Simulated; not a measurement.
Isolated molecules relaxed with PBE0-D4/def2-TZVP; ΔE leaves out vibrations. CBS: MP2 limit from def2 TZ/QZ plus the TZ coupled-cluster correction, frozen cores. This one scheme is used for every species. Functionals use def2-TZVPP. One conformer a species, not always the lowest.

Consider the cleavage of the Si–B bond: `B[SiH](C)Cl` + `S[SiH2]Cl` → `C[SiH](Cl)S[SiH2]Cl` + BH₃.

CCSD(T)/CBS gives -93.9 kJ/mol.

Q: Another level gave -82.6 kJ/mol. Which?
A. PBE-D4/def2-TZVPP
B. ωB97M-V/def2-TZVPP
C. CCSD(T)/def2-TZVPP
D. MP2/def2-TZVPP

A: A. PBE-D4 -82.6, ωB97M-V -94.5, CCSD(T)/def2-TZVPP -89.7, MP2/def2-TZVPP -104.2 kJ/mol.

Largest T1 diagnostic among the species: 0.010.

In def2-TZVPP, CCSD(T) changes the Hartree–Fock value by −3.5 kJ/mol (the triples alone add −2.8 kJ/mol) and MP2 changes it by −18.0 kJ/mol. From PBE to PBE0 (25 % exact exchange), in def2-TZVPP and without D4, ΔE moves by −6.6 kJ/mol.

CCSD(T)/CBS has its own doubt, a few kJ/mol and more with outer-core shells, so smaller differences from it don't rank the levels.

Wall-clock times of runs on species here: PBE0-D4/def2-TZVP vibrational analysis (3 runs), 3.5 s to 2.7 min each. They ran on 2 threads of Arm Neoverse V2 (where recorded). Some shared hosts; development build.
